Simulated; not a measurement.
Consider the formal exchange of groups at the Sn–Si bond: `Cl[SiH2][SnH3]` + `FC[SiH2]F` → `F[SiH2][CH](F)[SnH3]` + `[SiH3]Cl`.

Program: an electronic-structure code. Geometries: PBE0-D4/def2-TZVP. ΔE: electronic, gas phase. CCSD(T)/CBS adds triple-zeta CCSD(T) − MP2 to the extrapolated MP2 energy (def2 sets, frozen cores). This one scheme is used for every species. DFT in def2-TZVPP. def2 core potentials past Kr. For Sn outer-core shells are correlated without core-valence functions, which leaves a few kJ/mol of doubt a bond. Each species was taken in one conformer, which may not be the lowest.

(1) Is it downhill or uphill in electronic energy at CCSD(T)/CBS, and by how much? (An estimate is asked.)

(2) What do these levels give: r2SCAN-D4, PBE0, CCSD/def2-TZVPP, MP2/def2-QZVPP, MP2/CBS(def2), CCSD/CBS(def2)? (An estimate is asked.)

Largest T1 diagnostic among the species: 0.013.

## Answers

(1) Computed: Uphill: ΔE = +0.49 eV.

(2) The calculation gave: r2SCAN-D4 0.54, PBE0 0.62, CCSD/def2-TZVPP 0.49, MP2/def2-QZVPP 0.47, MP2/CBS(def2) 0.48, CCSD/CBS(def2) 0.51 eV.

In def2-TZVPP, CCSD(T) changes the Hartree–Fock value by −0.08 eV (the triples alone add −0.02 eV) and MP2 changes it by −0.09 eV. The D4 term adds −0.03 eV with B3LYP and −0.02 eV with PBE0; it sums over pairs of atoms, weighted by their polarisabilities, and B3LYP, whose exchange is more repulsive, gets the larger term.

B3LYP here is the variant with VWN-RPA as its local correlation; programs differ in this.

Wall-clock times of runs on species here (5 to 11 atoms): PBE0-D4/def2-TZVPP single point (4 runs), 1.1 to 5.5 s each; PBE0-D4/def2-TZVP vibrational analysis (3 runs), 13 s to 2.3 min each. They ran on 2 threads of AMD EPYC 7R13 or Arm Neoverse V1 (where recorded). Some hosts were shared, so the times are rough. The program was a development build.
